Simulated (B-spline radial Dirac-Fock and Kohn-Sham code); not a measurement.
Fm⁶⁺: non-radiative channels of the N4 vacancy

System: fermium as Fm⁶⁺ in the configuration [Rn] 5f8.

Model: one-electron (LDA, Dirac) transition rates at Dirac-Fock energies. Program: a radial atomic solver. Kinetic energies are configuration averages from the vacuum level; the two-hole energies are estimated from single-hole states.

```tsv
transition	kinetic energy (eV)	width (meV)	share (%)
N4-N6O3	75.13	891	16.7
N4-N6O4	203.2	901	16.9
N4-N6O5	218.2	942	17.6
N4-N7O4	220.9	946	17.7
N4-N6P1	309.5	192	3.6
N4-N6P2	340.7	157	2.9
N4-N6P3	362.2	159	3.0
N4-O3O4	522.3	127	2.4
N4-O4O4	649.2	86.0	1.6
N4-O4O5	663.8	167	3.1
```

Coster-Kronig rates are the weakest part of this model and often come out 1.5 to 2.5 times too large. The listed channels hold 85 % of the non-radiative rate. Summed by principal shells, of 5.35 eV in all: NNO 73.3 %, NOO 15.2 %, NNP 10.1 %, NOP 1.3 %.

Values without a named source are computed, but for edge energies of neutral atoms, which are taken from tables.
